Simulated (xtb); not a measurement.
Cl4Sn (SMILES [Cl][Sn]([Cl])([Cl])[Cl]), singlet, at a GFN2-xTB geometry (such geometries of metal compounds can be far from the true shape). Base run: GFN1-xTB (xtb 6.7.1).

The xtb input:
```
$ xtb mol.xyz --gfn 1 --chrg 0 --uhf 0 --json

# file mol.xyz
5

Cl    -1.80032643    -0.84416493    -1.18851803
Sn     0.00000000     0.00000000    -0.00000000
Cl    -0.31676548     2.26357933     0.37713794
Cl     1.94528107    -0.31513236    -1.21775939
Cl     0.17181084    -1.10428204     2.02913947
```

Variants of this job, named by their change:

```csv
change,ΔE vs base (eV),SCF cycles
base,0.00,8
charge = 1; multiplicity = 2,15.20,9
charge = 2; multiplicity = 1,35.14,10
charge = 1; multiplicity = 4,18.34,10
charge = 0; multiplicity = 3,3.17,9
charge = 0; multiplicity = 5,12.21,10
charge = -1; multiplicity = 2,-7.61,8
```

All states are at the same geometry, so the differences are vertical. In GFN-xTB differences between charges lack an empirical shift and aren't ionisation energies, and spin states lack spin polarisation.
